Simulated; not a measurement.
Ra70+, 18 electrons, occupied as [Ar]. All-electron calculation, scalar-relativistic Kohn-Sham, exchange-only LDA, spin-polarised, spherical densities, point nucleus. Program: a radial shooting solver on a logarithmic mesh with Libxc functionals.

Radial electron density D(r) = 4 pi r^2 rho(r):

```
   r/bohr * D(r) (the largest magnitude, 154, reaches the edge; | marks zero)
 0.000973 |     *
 0.001208 |       *
 0.001499 |          *
  0.00186 |             *
  0.00229 |                 *
 0.002842 |                     *
 0.003528 |                           *
 0.004378 |                                *
 0.005434 |                                     *
  0.00669 |                                         *
 0.008303 |                                           *
  0.01031 |                                            *
  0.01279 |                                          *
  0.01587 |                                       *
   0.0197 |                                      *
  0.02426 |                                         *
   0.0301 |                                                *
  0.03736 |                                                      *
  0.04637 |                                                      *
  0.05755 |                                            *
  0.07142 |                              *
  0.08794 |                     *
   0.1091 |                      *
   0.1355 |                        *
   0.1681 |                   *
   0.2086 |         *
    0.259 |  *
   0.3188 *
   0.3957 *
   0.4911 *
```

D(r) has 3 maxima, at r = 0.00936, 0.0418, 0.134 bohr, and minima at 0.0188, 0.0953 bohr, inside which lie 1.87, 10.37 electrons.

Timing: the calculation behind this took 0.12 s of wall time on one thread (processor not recorded).
